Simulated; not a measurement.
Reactions of CBF$_{5}$ (`FB(F)C(F)(F)F`).

Calculated with an electronic-structure code (gas phase, PBE0-D4/def2-TZVP geometries, no zero-point term in ΔE). CCSD(T)/CBS is the MP2 limit (def2-TZVPP, def2-QZVPP) plus CCSD(T) − MP2 in def2-TZVPP, frozen cores. This one scheme is used for every species. def2 core potentials past Kr. For I outer-core shells are correlated without core-valence functions, which leaves a few kJ/mol of doubt a bond. One conformer a species, not always the lowest.

Question: Order these by ΔE at CCSD(T)/CBS, lowest first. (Best estimate.)
A. `FB(F)C(F)(F)F` + H₂ → `FBF` + `FC(F)F`
B. `FB(F)C(F)(F)F` + `C=O` → `O=CB(F)F` + `FC(F)F`
C. `FB(F)C(F)(F)F` + `N[SiH2]CF` → `N[SiH2]B(F)F` + `FCC(F)(F)F`
D. `FB(F)C(F)(F)F` + HCl → `FC(F)(F)Cl` + `FBF`
E. `FB(F)C(F)(F)F` + `CCO` → `CCOB(F)F` + `FC(F)F`
F. `FB(F)C(F)(F)F` + HI → `FB(F)I` + `FC(F)F`

Answer: E (-167.7 kJ/mol), F (-80.7 kJ/mol), A (-56.5 kJ/mol), B (-17.1 kJ/mol), C (+1.0 kJ/mol), D (+40.3 kJ/mol).

Largest T1 diagnostic: 0.015, for `C=O`.

Wall-clock times of runs on species here: PBE0-D4/def2-TZVP vibrational analysis (15 runs), 0.15 s to 4.2 min each. They ran on 2 to 4 threads of various AMD EPYC and Arm Neoverse processors (where recorded). Some shared hosts; development build.
